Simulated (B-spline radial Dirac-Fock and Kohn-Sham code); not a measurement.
# Th⁴⁺: M5-N45N45 lines in intermediate coupling

System: the Th⁴⁺ ion, 1s2 2s2 2p6 3s2 3p6 3d10 4s2 4p6 4d10 4f14 5s2 5p6 5d10 6s2 6p6.

These are calculated numbers from a B-spline atomic structure program; the model is Dirac-Fock ΔSCF + Breit + QED. The two-hole levels come from diagonalising the Coulomb interaction among the jj configurations; intensities are independent-particle Coulomb rates. Kinetic energies are from the vacuum level. The model has no electron correlation.

```tsv
kinetic energy (eV)	J	leading jj holes (weight)	leading LS term (weight)	intensity (%)
1802.1	0	N4N4 (0.99)	¹S0 (0.50)	0.3
1813.6	2	N4N4 (0.99)	³F2 (0.61)	0.6
1846.6	4	N4N5 (0.99)	¹G4 (0.86)	21.5
1847.4	1	N4N5 (1.00)	³P1 (1.00)	6.3
1849.4	2	N4N5 (0.99)	³P2 (0.51)	9.8
1853.9	3	N4N5 (1.00)	³F3 (1.00)	10.3
1877.0	0	N5N5 (0.99)	³P0 (0.50)	5.5
1886.4	2	N5N5 (1.00)	¹D2 (0.49)	19.0
1890.5	4	N5N5 (0.99)	³F4 (0.86)	26.7
```

The strongest line, by its leading LS label ³F4, lies at 1890.5 eV. The mean weight of the leading component is 0.99 in jj and 0.70 in LS coupling, so jj labels describe these levels better.
